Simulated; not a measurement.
Reactions of `NC[SiH2]O`.

Isolated molecules relaxed with PBE0-D4/def2-TZVP; ΔE leaves out vibrations. CCSD(T)/CBS is the MP2 limit (def2-TZVPP, def2-QZVPP) plus CCSD(T) − MP2 in def2-TZVPP, frozen cores. This one scheme is used for every species. Double bonds are as drawn, so ΔE can hold a change between cis and trans. DFT in def2-TZVPP. For As, Ge outer-core shells are correlated without core-valence functions, which leaves a few kJ/mol of doubt a bond. Scalar relativity is left out up to krypton. Each species was taken in one conformer, which may not be the lowest. Close contacts that the SMILES don't draw, and that count in the energies: Zn···N 2.48 Å in `NC[CH2][ZnH]`.

| reaction | CCSD(T)/CBS(def2) (kJ/mol) |
| --- | --- |
| `NC[SiH2]O` + `F[SiH2]N[SiH3]` → `O[SiH2][SiH2]F` + `NCN[SiH3]` | ? |
| `NC[SiH2]O` + `ClC[SiH2][GeH3]` → `O[SiH2][SiH2]CCl` + `N[CH2][GeH3]` | ? |
| `NC[SiH2]O` + `OC(O)F` → `O[SiH2]OC(O)F` + CH₃NH₂ | -118 |
| `NC[SiH2]O` + `CO[SiH2]S[SiH2]F` → `O[SiH2]S[SiH2]F` + `CO[SiH2]CN` | 0 |
| `NC[SiH2]O` + `O[SiH2]/C=[CH]\[GeH2][OH]` → `O[SiH2]/C=C\[SiH2]O` + `N[CH2][GeH2][OH]` | -3 |
| `NC[SiH2]O` + `OCCO[SiH3]` → `OCC[SiH2]O` + `NCO[SiH3]` | -35 |
| `NC[SiH2]O` + `OCF` → `O[SiH2]OCF` + CH₃NH₂ | -109 |
| `NC[SiH2]O` + `NC[CH2][ZnH]` → `O[SiH2][CH2][ZnH]` + `NCCN` | ? |
| `NC[SiH2]O` + `[AsH3]` → `O[SiH2][AsH2]` + CH₃NH₂ | -31 |
| `NC[SiH2]O` + `F/C=C/[SiH3]` → `O[SiH2]/C=C/[SiH3]` + `NCF` | -31 |

Fill in the missing values. (Best estimate.)

The program gave: `NC[SiH2]O` + `F[SiH2]N[SiH3]` → `O[SiH2][SiH2]F` + `NCN[SiH3]`: +151.3 kJ/mol; `NC[SiH2]O` + `ClC[SiH2][GeH3]` → `O[SiH2][SiH2]CCl` + `N[CH2][GeH3]`: +46.3 kJ/mol; `NC[SiH2]O` + `NC[CH2][ZnH]` → `O[SiH2][CH2][ZnH]` + `NCCN`: -37.7 kJ/mol.

Largest T1 diagnostic: 0.014, for `O[SiH2][CH2][ZnH]`.

Wall times of runs on species here (4 to 14 atoms): PBE0-D4/def2-TZVPP single point (29 runs), 0.35 to 51 s each on 2 to 4 threads, plus one NVIDIA H100 GPU for 3 of the runs; PBE0-D4/def2-TZVP vibrational analysis (17 runs), 4.7 s to 2.9 min each on 2 to 4 threads, plus one NVIDIA H100 GPU for one of the runs. They ran on various AMD EPYC, Arm Neoverse and Intel Xeon processors (where recorded). Some hosts and some GPUs were shared with other jobs. The program was a development build.
